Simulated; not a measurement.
Np, configuration [Rn] 5f4 6d1 7s2. Calculated with a radial shooting solver on a logarithmic mesh with Libxc functionals: scalar-relativistic Kohn-Sham, SCAN, spin-polarised, spherical densities, finite nucleus; open shells are filled with parallel spins first (spin-orbit coupling, left out, can overturn this in heavy ions); meta-GGA in the generalised Kohn-Sham scheme; Fermi nuclear charge, rms radius 5.7436 fm.

X-ray form factor f0, the Fourier transform of the density (f0(0) = 93):

sin(theta)/lambda (1/angstrom)  f0 (electrons)
0.05                                    91.255
0.1                                     87.228
0.15                                    82.602
0.2                                     77.999
0.25                                    73.561
0.3                                     69.390
0.4                                     62.068
0.5                                     55.983
0.6                                     50.792
0.8                                     42.337
1                                       35.884
1.25                                    29.676
1.5                                     24.732
2                                       17.898

Timing: the run behind this needed 2.4 s (wall time) on one thread (processor not recorded).
